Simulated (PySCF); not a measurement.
An excited-state job on `C[Si@@H](F)[SiH2][GeH3]`.

Computed with TDDFT B3LYP/def2-SVPD, vertical, gas phase, core orbitals frozen in the response (PySCF 2.14.0, density-fitted response routines). Geometry: GFN2-xTB, normal-mode sample at 600 K. The command runs a driver script over a list of jobs; the input below is this job's line of settings and its coordinates in Å.

Command:
```bash
OMP_NUM_THREADS=1 python probes_run.py task.json out
```

Input:
```
{"job": {"kind": "uv", "xc": "B3LYP", "basis": "def2-SVPD", "nstates": 5, "ntriplets": 2}, "charge": 0, "multiplicity": 1}
C     -2.019619     0.496149     0.284147
Si    -1.074995    -0.959743     0.833397
F     -1.919124    -2.291167     0.286984
Si     1.053671    -1.050903    -0.176943
Ge     2.056128     1.027706     0.133916
H     -2.330866     0.139240    -0.801302
H     -1.343514     1.433569     0.302573
H     -2.978266     0.785835     0.887926
H     -1.354452    -1.092205     2.309444
H      2.111196    -1.808053     0.701597
H      1.242558    -1.644166    -1.636269
H      3.644416     1.070273     0.230661
H      2.083149     2.394906    -0.523324
H      1.800570     1.407998     1.617739
```

Q: Estimate the output.

A: 
```
coarse grid: 52968 points
cycle   1  E = -2798.8366692903  dE = -6.919e-01  |g| = 7.055e-01  |ddm| = 4.064e+00
cycle   2  E = -2798.6945945300  dE =  1.421e-01  |g| = 1.152e+00  |ddm| = 1.641e+00
cycle   3  E = -2798.9205384373  dE = -2.259e-01  |g| = 1.499e-01  |ddm| = 1.062e+00
cycle   4  E = -2798.9240474001  dE = -3.509e-03  |g| = 3.141e-02  |ddm| = 1.607e-01
cycle   5  E = -2798.9242315287  dE = -1.841e-04  |g| = 9.733e-03  |ddm| = 4.277e-02
cycle   6  E = -2798.9242598284  dE = -2.830e-05  |g| = 1.754e-03  |ddm| = 1.431e-02
cycle   7  E = -2798.9242605369  dE = -7.085e-07  |g| = 4.331e-04  |ddm| = 2.888e-03
final grid: 108056 points
cycle   8  E = -2798.9241646903  dE = -7.942e-08  |g| = 5.586e-04  |ddm| = 5.502e-03
cycle   9  E = -2798.9241646551  dE =  3.525e-08  |g| = 7.346e-04  |ddm| = 1.612e-03
cycle  10  E = -2798.9241647628  dE = -1.077e-07  |g| = 3.723e-05  |ddm| = 8.027e-04
cycle  11  E = -2798.9241647632  dE = -4.188e-10  |g| = 1.111e-05  |ddm| = 6.738e-05
converged SCF energy = -2798.9241647632

Static polarisability (au): isotropic 110.368, principal 93.634 107.930 129.541

Singlet excitations
state   eV       nm        f      main configurations
  1   5.8931    210.4   0.01236   H->L 0.91
  2   6.1410    201.9   0.00470   H-1->L 0.88
  3   6.4038    193.6   0.06306   H->L+1 0.85
  4   6.4808    191.3   0.01060   H-2->L 0.54, H-3->L 0.38
  5   6.6324    186.9   0.03376   H-1->L+1 0.60, H-2->L 0.20, H-3->L 0.12

Triplet excitations (Tamm-Dancoff, eV): 5.3124 5.6449
```

The SCF starts on a coarse grid where the log names one; the energy can jump when the final grid takes over, and dE then counts from the start density on the new grid. H and L stand for HOMO and LUMO; the number after each pair is its weight.

Q: Which computed singlet has the largest oscillator strength, and what do all of them sum to?

A: State 3 at 6.40 eV (194 nm), f = 0.063; the 5 states sum to 0.124.

Main results: HOMO -8.24 eV, LUMO -1.47 eV; lowest singlet 5.89 eV; lowest triplet 5.31 eV (Tamm–Dancoff); mean polarisability 110.4 au.

This is a thermally displaced structure (GFN2-xTB, normal-mode sample at 600 K), isolated molecule. Relativistic effects, spin–orbit coupling among them, are left out although an element past zinc is present.

The run took 51 s of wall time on an Arm Neoverse N1 with one thread, shared host with 64 logical CPUs at a one-minute load of 60, and the process peaked at 0.79 GiB of memory.
Labels such as C1 count atoms from 1, the log's own numbers from 0.
